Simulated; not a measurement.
Question: Spin polarisation of the 4f13 shell in Tm+. Start: [Xe] 4f(up 6.5, down 6.5) 6s(up 0.5, down 0.5); electrons of 4f are moved from spin down to spin up, other shells keep equal spins. Calculated with a radial shooting solver on a logarithmic mesh with Libxc functionals: non-relativistic Kohn-Sham, r2SCAN, spin-polarised, spherical densities, point nucleus; meta-GGA in the generalised Kohn-Sham scheme. Estimate the energy gained and the exchange splitting at a moment of 1 Bohr magnetons.

Answer: At moment 1 the spin-polarisation energy is -0.270 eV and the 4f exchange splitting 1.080 eV, that is 1.080 eV per Bohr magneton; E = -I m^2/4 would give I = 1.080 eV.

Of two timed runs behind this, the shorter took 0.23 s of wall time and the longer 0.24 s, on one thread (processor not recorded).
